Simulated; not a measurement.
Spin polarisation of the 5f10 shell in the californium ion Cf2+. Start: [Rn] 5f(up 5, down 5); electrons of 5f are moved from spin down to spin up, other shells keep equal spins. All-electron calculation, scalar-relativistic Kohn-Sham, SCAN, spin-polarised, spherical densities, finite nucleus; meta-GGA in the generalised Kohn-Sham scheme; Fermi nuclear charge, rms radius of each element as measured or else 0.836 A^(1/3) + 0.57 fm. Program: a radial shooting solver on a logarithmic mesh with Libxc functionals.

moment (Bohr magnetons)  E - E(0) (eV)  e(5f up) (eV)  e(5f down) (eV)  6p down minus up (eV)  6s down minus up (eV)  5d down minus up (eV)
0                                0.000        -18.349          -18.349                 0.000                  0.000                  0.000
1                               -0.139        -18.616          -18.061                  0.334                  0.256                  0.624
2                               -0.553        -18.866          -17.747                  0.661                  0.522                  1.254
3                               -1.258        -19.101          -17.397                  0.967                  0.797                  1.897
4                               -2.263        -19.318          -16.997                  1.231                  1.073                  2.555

At moment 4 the spin-polarisation energy is -2.263 eV and the 5f exchange splitting 2.322 eV, that is 0.580 eV per Bohr magneton; E = -I m^2/4 would give I = 0.566 eV.

Run times: 5 timed runs behind this took 0.32 s of wall time each, on one thread (processor not recorded).
